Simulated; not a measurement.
A set of 12 reactions (atomization), with CCSD(T)/CBS values in kJ/mol:

```json
{"reaction": "`O[Si](O)(F)[SiH2]`• → F• + 4 H• + 2 O• + 2 Si•", "ΔE": "3310.5"}
{"reaction": "`C=[CH][InH][F]` → 2 C• + F• + 4 H• + In•", "ΔE": "2805.1"}
{"reaction": "`OB1CC1` → B• + 2 C• + 5 H• + O•", "ΔE": "3650.7"}
{"reaction": "`F[SiH](Cl)Cl` → 2 Cl• + F• + H• + Si•", "ΔE": "1751.4"}
{"reaction": "`[SiH3]C1C=C1` → 3 C• + 6 H• + Si•", "ΔE": "3717.0"}
{"reaction": "`BN1B[SiH2]1` → 2 B• + 5 H• + N• + Si•", "ΔE": "3131.0"}
{"reaction": "`B1C[SiH2]C1` → B• + 2 C• + 7 H• + Si•", "ΔE": "4053.6"}
{"reaction": "`F[C]1=[CH][AlH]1` → Al• + 2 C• + F• + 2 H•", "ΔE": "2183.7"}
{"reaction": "`[SiH3][Al]1[O][SiH2]1` → Al• + 5 H• + O• + 2 Si•", "ΔE": "2732.7"}
{"reaction": "`N[SiH]1CN1` → C• + 6 H• + 2 N• + Si•", "ΔE": "3531.9"}
{"reaction": "`C[SiH2]BCl` → B• + C• + Cl• + 6 H• + Si•", "ΔE": "3383.3"}
{"reaction": "`[K][I]` → I• + K•", "ΔE": "353.3"}
```

Calculated with an electronic-structure code (gas phase, PBE0-D4/def2-TZVP geometries, no zero-point term in ΔE). CBS: MP2 limit from def2 TZ/QZ plus the TZ coupled-cluster correction, frozen cores. This one scheme is used for every species, atoms too. DFT in def2-TZVPP. B3LYP here is the variant with VWN-RPA as its local correlation; programs differ in this. No spin–orbit coupling; open shells (•) take unrestricted orbitals. Spin–orbit coupling would lower the free atoms: a little for Al, B, C, Cl, F, O, Si; strongly for I, In. def2 core potentials past Kr. Bonds to I, In, K are less sure, by a few kJ/mol each and by 10 to 20 or more in all where they break to atoms, as the def2 sets lack core-valence functions. Scalar relativity is left out up to krypton. One conformer a species, not always the lowest.

Give the mean, mean absolute and largest difference (level minus CCSD(T)/CBS, kJ/mol) for: LDA (SPW92), BLYP-D4, B3LYP-D4, r2SCANh-D4, CAM-B3LYP-D4, ωB97X-V, revPBE, PBE0, B3LYP, r2SCANh, LC-ωPBE, CCSD(T)/def2-SVP, MP2/def2-TZVPP, MP2/def2-QZVPP. (Estimate.)

Computed: 
```tsv
level	mean	mean absolute	largest
LDA (SPW92)	398.8	398.8	565.7
BLYP-D4	-14.5	25.8	-46.3
B3LYP-D4	-6.0	22.4	44.6
r2SCANh-D4	-4.2	18.9	-35.2
CAM-B3LYP-D4	9.2	22.1	55.1
ωB97X-V	13.4	16.9	43.4
revPBE	-70.4	70.4	-137.8
PBE0	-13.3	29.3	-80.1
B3LYP	-30.9	33.9	-74.4
r2SCANh	-8.1	19.5	-39.7
LC-ωPBE	-5.7	19.7	-43.3
CCSD(T)/def2-SVP	-181.7	181.7	-320.2
MP2/def2-TZVPP	-30.1	33.8	-73.2
MP2/def2-QZVPP	18.1	22.1	52.2
```

The largest T1 diagnostic in the set is 0.018, for Al• (customary mark 0.045).

CCSD(T)/CBS is a level of theory with its own doubt, and the functionals carry their triple-zeta basis error, so these figures describe this set and don't rank the functionals.

Wall times of runs on species here (2 to 11 atoms): BLYP-D4/def2-TZVPP single point (12 runs), 0.7 to 8 s each on 2 threads; PBE0-D4/def2-TZVPP single point (12 runs), 0.9 to 7.5 s each on 2 threads; B3LYP-D4/def2-TZVPP single point (12 runs), 1.1 to 10 s each on 2 threads; wB97X-V/def2-TZVPP single point (12 runs), 2.5 to 17 s each on 2 threads; CCSD(T)/def2-TZVPP single point (12 runs), 1.8 s to 9.8 min each on 2 threads, plus one NVIDIA H100 GPU for 2 of the runs; PBE0-D4/def2-TZVP vibrational analysis (12 runs), 14 s to 4.8 min each on 2 threads. They ran on various AMD EPYC, Arm Neoverse and Intel Xeon processors (where recorded). Some hosts and some GPUs were shared with other jobs. The program was a development build.
